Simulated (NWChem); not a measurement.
```csv
,SMILES,formula,geometry optimised at
A,[SH][Pb][Cl],"PbHSCl, singlet",PBE-D3(BJ)/def2-SVP
B,[NH]=[Mo](=[O])([SH])[SH],MoNH3S2O,PBE0/def2-SVP
C,BNC,CH6BN,PBE0/def2-SVP
D,C=C([SiH3])[SiH3],C2H8Si2,PBE0/def2-SVP
```

Problem. Rank by dipole moment, lowest first, as NWChem gives it at B3LYP/def2-SVP; def2 core potentials past Kr. Flexible species stand in one conformer each, which need not be the lowest.

Solution. B (0.22 D), D (0.83 D), C (2.23 D), A (4.56 D)
